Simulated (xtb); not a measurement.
xtb input (GFN-FF):

```bash
xtb mol.xyz --gfnff --opt tight --chrg 0 --uhf 0
```
mol.xyz:
```
2

Li    -0.00000000    -0.00000000    -1.71462722
Cl     0.00000000     0.00000000     0.30258127
```

End of the output:

```
         :::::::::::::::::::::::::::::::::::::::::::::::::::::
         ::                     SUMMARY                     ::
         :::::::::::::::::::::::::::::::::::::::::::::::::::::
         :: total energy              -0.115313345189 Eh    ::
         :: gradient norm              0.000000000418 Eh/a0 ::
         ::.................................................::
         :: bond energy               -0.031509777796 Eh    ::
         :: angle energy               0.000000000000 Eh    ::
         :: torsion energy             0.000000000000 Eh    ::
         :: repulsion energy           0.000885037982 Eh    ::
         :: electrostat energy        -0.084367293911 Eh    ::
         :: dispersion energy         -0.000321311464 Eh    ::
         :: HB energy                  0.000000000000 Eh    ::
         :: XB energy                  0.000000000000 Eh    ::
         :: bonded atm energy          0.000000000000 Eh    ::
         :: external energy            0.000000000000 Eh    ::
         :: add. restraining           0.000000000000 Eh    ::
         :: total charge              -0.000000000000 e     ::
         :::::::::::::::::::::::::::::::::::::::::::::::::::::

           -------------------------------------------------
          |                Property Printout                |
           -------------------------------------------------

molecular dipole:
                 x           y           z       tot (Debye)
 q only:        0.000       0.000      -1.331       3.382
           -------------------------------------------------
          |                Geometry Summary                 |
           -------------------------------------------------

      molecular mass/u    :       42.3929742
   center of mass at/Å    :        0.0000000      -0.0000000       0.0416442
  moments of inertia/u·Å² :        0.0000000E+00   0.2868810E+02   0.2868810E+02
rotational constants/cm⁻¹ :             Infinity   0.5876177E+00   0.5876177E+00

 * 1 selected distances

     #   Z          #   Z                                           value/Å
     0   0          0   0                                         0.0000000 (max)

 * 0 distinct bonds (by element types)

   Z      Z             #   av. dist./Å        max./Å        min./Å

optimized geometry written to: xtbopt.xyz

           -------------------------------------------------
          | TOTAL ENERGY               -0.115313345189 Eh   |
          | GRADIENT NORM               0.000000000418 Eh/α |
           -------------------------------------------------
########################################################################
[WARNING] Runtime exception occurred
-1- gfnff_setup: Could not read topology file.
########################################################################

------------------------------------------------------------------------
------------------------------------------------------------------------
 total:
 SCF:
 ANC optimizer:
```
